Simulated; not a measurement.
Am+, 94 electrons, occupied as [Rn] 5f7 7s1.

Calculated with a radial shooting solver on a logarithmic mesh with Libxc functionals: scalar-relativistic Kohn-Sham, HCTH/407, spin-polarised, spherical densities, finite nucleus; open shells are filled with parallel spins first (spin-orbit coupling, left out, can overturn this in heavy ions); Fermi nuclear charge, rms radius 5.9048 fm.

Energy parts (eV):
total: -826724.56
kinetic: 984117.93
electron-nucleus: -2103107.19
Hartree: 306316.21
exchange-correlation: -14051.50

Orbitals (lengths in bohr, moments of r in powers of bohr; <r^-3> diverges for s and p1/2; r(90%) holds 90 % of the orbital's charge):
orbital,occ.,eigenvalue (eV),<r^-3>,r(90%)
1s up,1,-125372.6,-,0.0242
1s down,1,-125372.6,-,0.0242
2s up,1,-23755.79,-,0.0854
2s down,1,-23755.75,-,0.0854
2p up,3,-19532.22,54500,0.0840
2p down,3,-19532.19,54500,0.0840
3s up,1,-6067.799,-,0.207
3s down,1,-6067.000,-,0.207
3p up,3,-4903.502,13390,0.218
3p down,3,-4902.666,13390,0.218
3d up,5,-3939.304,1447,0.205
3d down,5,-3938.638,1447,0.205
4s up,1,-1579.545,-,0.434
4s down,1,-1579.007,-,0.434
4p up,3,-1199.127,3588,0.474
4p down,3,-1198.666,3587,0.474
4d up,5,-832.5275,355.7,0.502
4d down,5,-832.0180,355.6,0.502
4f up,7,-449.9944,80.73,0.514
4f down,7,-449.2100,80.73,0.514
5s up,1,-360.3372,-,0.883
5s down,1,-357.7114,-,0.880
5p up,3,-240.9678,877.6,1.00
5p down,3,-237.4813,888.9,1.00
5d up,5,-119.6422,71.58,1.20
5d down,5,-115.2705,72.86,1.19
5f up,7,-10.7326,7.475,2.11
5f down,0,-6.3478,6.875,2.47
6s up,1,-58.8936,-,1.96
6s down,1,-54.2851,-,1.99
6p up,3,-30.5485,138.1,2.49
6p down,3,-27.1511,125.8,2.60
7s up,1,-9.2656,-,5.26
7s down,0,-9.5519,-,4.47

The highest occupied level is 7s up at -9.266 eV. The configuration is held as typed, so some empty levels lie below it. The electron density at the nucleus is 8.746e+06 e/bohr^3 (large components only). For comparison, the ionisation energy in NIST's Atomic Spectra Database is 11.7 eV (semi-empirical). In exact Kohn-Sham theory the highest level is minus the ionisation energy, but local and semilocal functionals leave it too shallow, through self-interaction and a potential that decays too fast; potentials with the right tail come closer. The spin density at the nucleus is 209.0 e/bohr^3 (1s 0.6, 2s -3.4, 3s -20.0, 4s 18.6, 5s -87.4, 6s 74.9, 7s 225.7). Spin moment in Bohr magnetons: 8. The density falls to 0.001 e/bohr^3 at r = 4.47 bohr.

Timing: the run behind this took 0.53 s of wall time on one thread (processor not recorded).
